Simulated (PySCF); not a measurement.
Intended: C₆H₁₄Se (SMILES CC[Se]C(C)(C)C), singlet, geometry from GFN2-xTB, CASSCF(6,4)/STO-3G (PySCF).

PySCF was given this input:
```python
from pyscf import gto, scf, mcscf
import numpy

mol = gto.Mole()
mol.atom = '''
    Se    0.267700    0.571414    0.547300
    C    -1.408896    1.218515   -0.280606
    C    -1.942545    2.411185    0.489107
    H    -2.122288    0.393510   -0.264899
    H    -1.183788    1.489909   -1.313186
    H    -1.213678    3.220042    0.494814
    H    -2.156525    2.136242    1.520334
    H    -2.859677    2.772676    0.026621
    C     0.543725   -1.189186   -0.429345
    C    -0.535039   -2.171519   -0.001730
    C     0.512828   -0.947739   -1.929550
    C     1.918863   -1.671979    0.013869
    H    -0.361760   -3.138388   -0.473040
    H    -1.524053   -1.826243   -0.297163
    H    -0.522333   -2.306551    1.077953
    H    -0.474841   -0.629556   -2.257728
    H     1.238134   -0.186455   -2.210704
    H     0.762244   -1.869541   -2.454191
    H     2.687335   -0.957952   -0.278347
    H     1.952169   -1.788023    1.096559
    H     2.143655   -2.633423   -0.445701
'''
mol.basis = 'sto-3g'
mol.charge = 0
mol.spin = 0
mol.verbose = 4
mol.build()

mf = scf.RHF(mol)
mf.kernel()
mc = mcscf.CASSCF(mf, 4, 7)
mc.fix_spin_(ss=0.0)
mc.kernel()
occ = numpy.linalg.eigvalsh(mc.fcisolver.make_rdm1(mc.ci, mc.ncas, mc.nelecas))[::-1]
ss = mc.fcisolver.spin_square(mc.ci, mc.ncas, mc.nelecas)[0]
print('natural occupations', occ.round(4), ' <S^2>', round(ss, 4))
```

The log (banner, timings and long lists left out):

```
******** <class 'pyscf.scf.hf.RHF'> ********
method = RHF
initial guess = minao
damping factor = 0
level_shift factor = 0
DIIS = <class 'pyscf.scf.diis.CDIIS'>
diis_start_cycle = 1
diis_space = 8
diis_damp = 0
SCF conv_tol = 1e-09
SCF conv_tol_grad = None
SCF max_cycles = 50
direct_scf = True
direct_scf_tol = 1e-13
Set gradient conv threshold to 3.16228e-05
Initial guess from minao.
init E= -2603.70245432415
  HOMO = -0.420294798141734  LUMO = -0.0021900088693031  gap/eV = 11.37721
cycle= 1 E= -2606.0137879949  delta_E= -2.31  |g|= 0.508  |ddm|= 5.22
  HOMO = -0.100498537093295  LUMO = 0.384235973161177  gap/eV = 13.19030
cycle= 2 E= -2606.16379765709  delta_E= -0.15  |g|= 0.151  |ddm|= 1.25
  HOMO = -0.211300187038469  LUMO = 0.377244801661789  gap/eV = 16.01512
cycle= 3 E= -2606.17163056047  delta_E= -0.00783  |g|= 0.0365  |ddm|= 0.247
  HOMO = -0.233373066704331  LUMO = 0.353805063035863  gap/eV = 15.97793
cycle= 4 E= -2606.1723748559  delta_E= -0.000744  |g|= 0.00673  |ddm|= 0.0837
  HOMO = -0.232465141220781  LUMO = 0.355389333068848  gap/eV = 15.99634
cycle= 5 E= -2606.17239722153  delta_E= -2.24e-05  |g|= 0.00126  |ddm|= 0.0146
  HOMO = -0.232636677317637  LUMO = 0.355072869656664  gap/eV = 15.99239
cycle= 6 E= -2606.17239811993  delta_E= -8.98e-07  |g|= 0.000428  |ddm|= 0.00265
  HOMO = -0.232764479149943  LUMO = 0.355069801546069  gap/eV = 15.99579
cycle= 7 E= -2606.17239822595  delta_E= -1.06e-07  |g|= 7.45e-05  |ddm|= 0.000963
  HOMO = -0.232776568970621  LUMO = 0.355051221155273  gap/eV = 15.99561
cycle= 8 E= -2606.17239823045  delta_E= -4.5e-09  |g|= 2.52e-05  |ddm|= 0.000208
  HOMO = -0.232777284263872  LUMO = 0.355054176857083  gap/eV = 15.99571
cycle= 9 E= -2606.17239823089  delta_E= -4.42e-10  |g|= 4.52e-06  |ddm|= 6.84e-05
  HOMO = -0.232776735182041  LUMO = 0.355054965345622  gap/eV = 15.99572
Extra cycle  E= -2606.1723982309  delta_E= -8.19e-12  |g|= 1.84e-06  |ddm|= 8.76e-06
converged SCF energy = -2606.1723982309
Traceback (most recent call last):
  File "input.py", line 38, in <module>
  File "site-packages/pyscf/mcscf/mc1step.py", line 870, in kernel
  File "site-packages/pyscf/mcscf/casci.py", line 875, in check_sanity
  File "site-packages/pyscf/mcscf/casci.py", line 825, in ncore
AssertionError
```

**Question.** Diagnose this run.

**Answer.** The active electrons leave an odd number for the core. The run stops with an error: `AssertionError`. Mend: 6 active electrons.
```diff
 mf.kernel()
-mc = mcscf.CASSCF(mf, 4, 7)
+mc = mcscf.CASSCF(mf, 4, 6)
 mc.fix_spin_(ss=0.0)
```
The mended run converges to -2606.19326 Eh.
